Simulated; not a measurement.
The gradient vanishes at this geometry of SiH5.

```xyz
6

Si     0.0000     0.0000     0.0870
H      0.0000     0.0000     1.5569
H      1.4640     0.0000    -0.4109
H      0.0000     1.4640    -0.4109
H     -1.4640     0.0000    -0.4109
H      0.0000    -1.4640    -0.4109
```
Charge 0, spin multiplicity 2.

Minimum or saddle, according to Hartree-Fock/def2-TZVP, unrestricted?

Saddle of order 3, 921i, 921i, 360i cm⁻¹. Harmonic wavenumbers (cm⁻¹): 921i, 921i, 360i, 884, 976, 976 (the lowest ones). The lowest imaginary mode moves mainly H3, H5. Stepping along it and relaxing lowers the energy by 32.1 kcal/mol: it ends as separated H4Si + H (closest contact H3···H4 5.0 Å), SMILES [H].[SiH4], and the point group is then Cs (no bound minimum reached, the pieces drift apart (imaginary modes left, in cm⁻¹: 14i, 14i; the symmetry of the start may hold them in an orientation that does not bind)). At the final point <S²> = 0.75. At the end point: Which piece holds the spin is not read from the run. At the end point: Distances between the pieces and their soft modes are only loosely converged.
